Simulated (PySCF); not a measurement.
## Correlation energy of Rn⁶⁹⁺ (radon, charge +69)

Starting occupation: [Ne] 3s2 3p5, 3p1/2 with m_j = -1/2, +1/2, 3p3/2 with m_j = -1/2, +1/2, +3/2. All numbers are calculated (PySCF 2.14, X2C-1e with screened-nucleus spin-orbit coupling, Gaussian nucleus, in an even-tempered Gaussian basis (17 s from 25 bohr⁻², ratio 2.4; 15 p from 32 bohr⁻², ratio 2.4; 4 d from 110 bohr⁻², ratio 2.6; 4 f from 170 bohr⁻², ratio 2.6)). Frozen: 1s2; 15 electrons correlated; the 50 highest virtual spinors left out.

MP2 pair energies summed by pair of shells (mhartree):

| pair | energy | share (%) |
| --- | --- | --- |
| 2p1/2-2p3/2 | -89.39 | 12.9 |
| 2p3/2-2p3/2 | -88.67 | 12.8 |
| 3p1/2-3p3/2 | -74.42 | 10.7 |
| 3p3/2-3p3/2 | -49.07 | 7.1 |
| 2p3/2-3p3/2 | -46.64 | 6.7 |
| 3p3/2-3s1/2 | -43.19 | 6.2 |
| 2p3/2-2s1/2 | -41.18 | 5.9 |
| 2p3/2-3p1/2 | -40.29 | 5.8 |
| 3p1/2-3p1/2 | -28.72 | 4.1 |
| 3p1/2-3s1/2 | -25.26 | 3.6 |
| 2p3/2-3s1/2 | -23.45 | 3.4 |
| 2p1/2-2p1/2 | -22.38 | 3.2 |
| 2p1/2-2s1/2 | -22.30 | 3.2 |
| 2p1/2-3p3/2 | -20.52 | 3.0 |
| 2p1/2-3p1/2 | -14.26 | 2.1 |
| 2s1/2-2s1/2 | -12.51 | 1.8 |
| 2s1/2-3p3/2 | -11.73 | 1.7 |
| 3s1/2-3s1/2 | -11.38 | 1.6 |
| 2s1/2-3p1/2 | -10.58 | 1.5 |
| 2p1/2-3s1/2 | -9.57 | 1.4 |
| 2s1/2-3s1/2 | -8.20 | 1.2 |

Total MP2 correlation energy: -693.70 mhartree.

At this charge the one-electron X2C treatment keeps the bare 1/r₁₂, with no two-electron picture change or Breit term. The effect here is smaller than on the frozen 1s shell.

Timing: the PySCF run behind this took 2 s of wall time on one thread of Arm Neoverse V1. The host was shared with other jobs. Work shared with other runs, such as the integrals, isn't counted.
